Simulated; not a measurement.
Fractional charge and spin in the 6s shell of radon: the spin-up occupation runs from 0 to 1 and the spin-down occupation from 0 to 1; the fullest corner is Rn3+, [Xe] 4f14 5d10 6p(up 1.5, down 1.5) 6s(up 1, down 1). Calculated with a radial shooting solver on a logarithmic mesh with Libxc functionals: scalar-relativistic Kohn-Sham, PBE, spin-polarised, spherical densities, finite nucleus; Fermi nuclear charge, rms radius of each element as measured or else 0.836 A^(1/3) + 0.57 fm. Energy (eV) minus the two flat planes that join the four corners (they meet along the diagonal where the two added fractions sum to one electron); zero is where a piecewise linear energy would lie.

\begin{tabular}{lrrrrr}
down \ up & 0 & 0.25 & 0.5 & 0.75 & 1 \\ \hline
0 & 0.000 & -1.124 & -1.496 & -1.120 & 0.000 \\
0.25 & -1.124 & -1.434 & -0.997 & 0.180 & -1.079 \\
0.5 & -1.496 & -0.997 & 0.239 & -0.962 & -1.435 \\
0.75 & -1.120 & 0.180 & -0.962 & -1.378 & -1.074 \\
1 & 0.000 & -1.079 & -1.435 & -1.074 & 0.000 \\
\end{tabular}

Corners above the fullest one (they belong to Rn4+ and the next ion): (up 1, down 0) 56.605 eV, (up 0, down 1) 56.605 eV, (up 0, down 0) 125.90 eV. With half an added electron in each spin the energy lies 0.239 eV from the planes, and with half an added electron in spin up alone -1.496 eV. The planes are only a guide here: the flat-plane condition holds for ground states with one frontier orbital, while this shell lies below other occupied shells, so the corners above the fullest one are inner-hole states and not the ground states of those ions.

Cost: 15 timed runs behind this needed 0.27 to 0.29 s of wall time each (median 0.28 s), on one thread of Arm Neoverse V2. The hosts were shared, so the times are rough.
